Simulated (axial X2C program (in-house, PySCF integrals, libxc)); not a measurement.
## Testing model relations on AtF

A bond curve at the CCSD level, 2c, was computed with an in-house relativistic program for diatomic molecules (basis At dyall-cv3z [12s14p10d5f1g], F dyall-av3z [7s6p3d2f] (cores contracted in-house)) for the state Ω = 0 (closed shell). Its fit gives Re = 2.0402 Å, ωe = 534.8 cm⁻¹, ωexe = 2.34 cm⁻¹ and αe = 1.433e-03 cm⁻¹; the masses are 209.9871 and 18.9984 u. Two-component means X2C with spin–orbit coupling and atomic mean-field Coulomb and Gaunt terms.

Correlated methods: 24 electrons correlated (number of frozen shells: At 5 s, 4 p, 2 d, 1 f; F 1 s), 230 virtual spin orbitals or spinors in MP2, 140 natural virtuals in coupled cluster.

Task: Find the reduced mass, Be and the force constant.

Result: From the CCSD values: μ = 17.4221 u. Be = 16.8576/(μ Re²) = 0.2325 cm⁻¹. k = 5.8918×10⁻⁷ μ ωe² = 2.94 mdyn/Å.

Task: Where do the fundamental and the first overtone lie?

Result: ν(1←0) = ωe − 2ωexe = 530.1 cm⁻¹; ν(2←0) = 2ωe − 6ωexe = 1055.6 cm⁻¹.

Task: Give B0, the J = 1←0 line in GHz and the most populated J at 300 K (kT = 208.5 cm⁻¹).

Result: B0 = Be − αe/2 = 0.2317 cm⁻¹; 2B0 = 13.9 GHz; J(max) ≈ √(kT/2B0) − 1/2 = 20.7, so J = 21.

Task: A Morse curve ties αe to the other constants (Pekeris). How well does that hold?

Result: αe(Morse) = 6Be²/ωe × (√(ωexe/Be) − 1) = 1.317e-03 cm⁻¹; the CCSD curve gives 1.433e-03 cm⁻¹, a ratio of 0.92.

Task: Estimate De from a Morse curve and compare with the computed well depth of 2.455 eV to At + F.

Result: De(Morse) = ωe²/(4ωexe) = 3.789 eV against 2.455 eV computed, a ratio of 1.54. The extrapolation overshoots: the well softens faster than a Morse curve, or the lowest atomic limit lies below the one to which the curve heads.

One determinant describes the state; a PBE0 search over occupations chose it and may have missed a lower one. Dissociation energies refer to the lowest single-determinant-based atoms at the same level and basis. CCSD ran in a truncated set of natural virtual spinors with an MP2 remainder; without triples it tends to underbind.

The run behind this (2 atoms in its input) took 9.8 min on 2 threads of Arm Neoverse N1. The host was shared with other jobs, which can slow a run.
